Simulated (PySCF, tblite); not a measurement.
Isomers of C5H8ClF3Si, one GFN2-xTB conformer each. Single-point energies are computed at PBE0/pcSseg-1 (PySCF, gas phase, no added dispersion term), electronic only.

Task: Rank them by PBE0/pcSseg-1 energy, lowest first (kcal/mol).
A. `[CH3:1]/[CH:2]=[C:3](/[CH2:4][Cl:5])[SiH2:6][C:7]([F:8])([F:9])[F:10]` with C2–C3–C4–Cl5 113°, C2–C3–Si6–C7 72°
B. `[CH2:1]=[CH:2][SiH2:3][C@:4]([CH3:5])([Cl:6])[C:7]([F:8])([F:9])[F:10]` with C1–C2–Si3–C4 -146°, C2–Si3–C4–C5 58°
C. `[F:1][C:2]([F:3])([F:4])[SiH2:5][C:6]1([Cl:7])[CH2:8][CH2:9][CH2:10]1` with C2–Si5–C6–Cl7 180°, Si5–C6–C8–C9 108°, C6–C8–C9–C10 14°, C8–C9–C10–C6 -14°, Si5–C6–C10–C9 -108°
D. `[F:1][SiH2:2][C@:3]1([CH:4]([F:5])[F:6])[CH2:7][C@H:8]([Cl:9])[CH2:10]1` with F1–Si2–C3–C4 55°, Si2–C3–C4–F5 177°, Si2–C3–C7–C8 -108°, C3–C7–C8–Cl9 106°, C7–C8–C10–C3 9°, Si2–C3–C10–C8 108°
E. `[CH3:1]/[C:2](=[CH:3]/[C@H:4]([F:5])[Cl:6])[CH2:7][SiH:8]([F:9])[F:10]` with C2–C3–C4–F5 48°, C1–C2–C7–Si8 86°, C2–C7–Si8–F9 -61°
F. `[F:1][CH2:2][C:3]([F:4])([F:5])[Si:6]1([CH2:7][Cl:8])[CH2:9][CH2:10]1` with F1–C2–C3–F4 148°, C2–C3–Si6–C7 -74°, C3–Si6–C7–Cl8 -176°
G. `[F:1][SiH2:2][C@:3]1([CH:4]([F:5])[F:6])[CH2:7][C@@H:8]([Cl:9])[CH2:10]1` with F1–Si2–C3–C4 173°, Si2–C3–C4–F5 170°, Si2–C3–C7–C8 -101°, C3–C7–C8–Cl9 -134°, C7–C8–C10–C3 14°, Si2–C3–C10–C8 102°
H. `[CH3:1][CH2:2][C@:3]([SiH3:4])([Cl:5])[C:6]([F:7])=[C:8]([F:9])[F:10]` with C1–C2–C3–Si4 -64°, C2–C3–C6–F7 -127°
I. `[F:1][C:2]([F:3])([F:4])[Si@H:5]([CH2:6][Cl:7])[CH:8]1[CH2:9][CH2:10]1` with C2–Si5–C6–Cl7 179°, C2–Si5–C8–C9 -176°
J. `[CH2:1]=[C:2]([CH2:3][Cl:4])[C@@H:5]([SiH3:6])[C:7]([F:8])([F:9])[F:10]` with C1–C2–C3–Cl4 -109°, C1–C2–C5–Si6 107°

Result: E (0.0), G (44.4), D (45.7), B (75.3), I (76.6), A (77.4), J (79.3), C (79.5), F (96.1), H (104.4).

As drawn, the lowest has an Si–F bond, which the highest lacks; the highest has two fluorines on one carbon, which the lowest lacks. Neighbours under 2.5 kcal/mol apart (F[SiH2][C@]1(C(F)F)C[C@@H](Cl)C1 and F[SiH2][C@]1(C(F)F)C[C@H](Cl)C1; C=C[SiH2][C@](C)(Cl)C(F)(F)F and FC(F)(F)[Si@H](CCl)C1CC1; FC(F)(F)[Si@H](CCl)C1CC1 and C/C=C(/CCl)[SiH2]C(F)(F)F; C/C=C(/CCl)[SiH2]C(F)(F)F and C=C(CCl)[C@@H]([SiH3])C(F)(F)F; others) can change places with a better method, another conformer or zero-point energy. F[SiH2][C@]1(C(F)F)C[C@@H](Cl)C1 and F[SiH2][C@]1(C(F)F)C[C@H](Cl)C1 are stereoisomers, 1.3 kcal/mol apart in the conformers taken. GFN2-xTB itself gives, in the same order: 0.0, 29.1, 28.2, 86.1, 93.3, 84.4, 74.0, 75.8, 120.4, 86.4. Both levels put the same isomer lowest; measured from each level's own lowest isomer, the values differ by up to 24.3 kcal/mol (FCC(F)(F)[Si]1(CCl)CC1: 120.4 against 96.1).

Task: Which frontier levels, dipoles and rotational constants go with these structures?

Result: 
| SMILES | HOMO (eV, PBE0/pcSseg-1) | LUMO (eV) | dipole (D) | A, B, C (MHz) |
| --- | --- | --- | --- | --- |
| C/C(=C/[C@H](F)Cl)C[SiH](F)F | -7.59 | -1.00 | 2.84 | 1439, 555.6, 470.2 |
| F[SiH2][C@]1(C(F)F)C[C@@H](Cl)C1 | -8.37 | -0.11 | 2.48 | 1148, 740.7, 497.2 |
| F[SiH2][C@]1(C(F)F)C[C@H](Cl)C1 | -8.46 | -0.06 | 0.70 | 1240, 720.2, 532.9 |
| C=C[SiH2][C@](C)(Cl)C(F)(F)F | -8.31 | -0.78 | 3.20 | 1532, 670.3, 594.4 |
| FC(F)(F)[Si@H](CCl)C1CC1 | -8.23 | 0.10 | 1.61 | 1136, 676.4, 475.3 |
| C/C=C(/CCl)[SiH2]C(F)(F)F | -7.90 | -0.99 | 2.53 | 1384, 561.8, 464.3 |
| C=C(CCl)[C@@H]([SiH3])C(F)(F)F | -7.93 | -0.85 | 2.36 | 1250, 762.8, 683.6 |
| FC(F)(F)[SiH2]C1(Cl)CCC1 | -8.15 | -0.05 | 1.18 | 1614, 643.2, 546.4 |
| FCC(F)(F)[Si]1(CCl)CC1 | -7.15 | 0.16 | 1.80 | 1348, 633.1, 547.6 |
| CC[C@]([SiH3])(Cl)C(F)=C(F)F | -7.50 | -0.72 | 2.24 | 1176, 727.9, 691.3 |

Task: What happens when harmonic zero-point energies from GFN2-xTB frequencies are added?

Result: 
| SMILES | ZPE (kcal/mol) | electronic (kcal/mol) | with ZPE (kcal/mol) |
| --- | --- | --- | --- |
| C/C(=C/[C@H](F)Cl)C[SiH](F)F | 76.3 | 0.0 | 0.0 |
| F[SiH2][C@]1(C(F)F)C[C@@H](Cl)C1 | 76.0 | 44.4 | 44.1 |
| F[SiH2][C@]1(C(F)F)C[C@H](Cl)C1 | 76.0 | 45.7 | 45.5 |
| C=C[SiH2][C@](C)(Cl)C(F)(F)F | 73.1 | 75.3 | 72.2 |
| FC(F)(F)[Si@H](CCl)C1CC1 | 75.3 | 76.6 | 75.6 |
| C/C=C(/CCl)[SiH2]C(F)(F)F | 73.4 | 77.4 | 74.6 |
| C=C(CCl)[C@@H]([SiH3])C(F)(F)F | 72.9 | 79.3 | 76.0 |
| FC(F)(F)[SiH2]C1(Cl)CCC1 | 75.1 | 79.5 | 78.4 |
| FCC(F)(F)[Si]1(CCl)CC1 | 76.5 | 96.1 | 96.3 |
| CC[C@]([SiH3])(Cl)C(F)=C(F)F | 72.9 | 104.4 | 101.0 |

The zero-point energies span 3.6 kcal/mol. The lowest isomer stays, but the order above it changes.

Wall times with 18 atoms in the input: PBE0/pcSseg-1 NMR shielding in PySCF (10 runs), 45 s to 1.8 min each. They ran on one thread of Arm Neoverse N1 or Arm Neoverse V1. Each time covers all that its run computed. The hosts were shared with other jobs.
